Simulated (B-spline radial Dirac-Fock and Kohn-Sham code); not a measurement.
X-ray scattering factor of Dy⁴⁺

System: dysprosium as Dy⁴⁺ in the configuration [Xe] 4f8, inside a Watson sphere of charge -4 and radius 2.7 Å (a model of the Madelung potential; inside it an electron's potential energy is raised by 21.3 eV).

The run's input, task.json:

```json
{"items": [{
  "Z": 66,
  "q": 4,
  "cfg": [[1, 0, 2], [2, 0, 2], [2, 1, 6], [3, 0, 2], [3, 1, 6], [3, 2, 10], [4, 0, 2], [4, 1, 6], [4, 2, 10], [4, 3, 8], [5, 0, 2], [5, 1, 6]],
  "A": 164,
  "rrms": 5.2218,
  "watson": [-4, 2.7],
  "do": ["scatter"],
  "s": [0.0, 0.04, 0.05, 0.07, 0.08, 0.11, 0.13, 0.17, 0.21, 0.27, 0.33, 0.42, 0.53, 0.67, 0.84, 1.05, 1.33, 1.67, 2.1, 2.64, 3.33, 4.18, 5.26],
  "pz": [0, 0.1, 0.2, 0.3, 0.4, 0.5, 0.6, 0.8, 1.0, 1.2, 1.4, 1.6, 1.8, 2.0, 2.5, 3.0, 4.0, 5.0, 7.0, 10.0, 15.0, 20.0, 30.0, 40.0, 60.0, 100.0],
  "hv_scatter": [1000, 2000, 5000, 30000, 50000, 100000, 500000, 1000000]
}]}
```

Command: `python xray_run.py task.json out`

Level of theory: configuration-average Dirac-Fock orbitals; an atomic code on a B-spline grid. f₀ is the Fourier transform of the spherical electron density, S the Waller-Hartree incoherent function, and s = sin θ/λ. The electron scattering factor follows from the Mott-Bethe formula f_e = 0.023934 Å⁻¹·(Z − f₀)/s².

```
s (Å⁻¹)      f₀       S  f_e (Å)
      0  62.000   0.000        –
   0.04  61.636   0.379   65.278
   0.05  61.434   0.587   43.713
   0.07  60.904   1.120   24.893
   0.08  60.578   1.439   20.275
   0.11  59.385   2.566   13.085
   0.13  58.429   3.420   10.722
   0.17  56.219   5.258    8.101
   0.21  53.740   7.141    6.654
   0.27  49.833   9.887    5.308
   0.33  46.018  12.483    4.392
   0.42  40.880  16.047    3.408
   0.53  35.681  19.754    2.583
   0.67  30.390  23.630    1.899
   0.84  25.362  27.669    1.378
   1.05  20.886  32.046    0.979
   1.33  17.194  37.001    0.660
   1.67  14.407  41.584    0.443
    2.1  11.502  45.533    0.296
   2.64   8.432  48.939    0.198
   3.33   6.073  52.027    0.129
   4.18   4.800  54.676    0.084
   5.26   3.841  56.923    0.054
```

f₀ starts at the number of electrons, 62, and has fallen to half at s ≈ 0.65 Å⁻¹. The sum of ⟨r²⟩ over the electrons is 31.10 bohr². For an ion f_e diverges as s goes to zero, because of the net charge.

Values without a named source are computed, but for edge energies of neutral atoms, which are taken from tables.
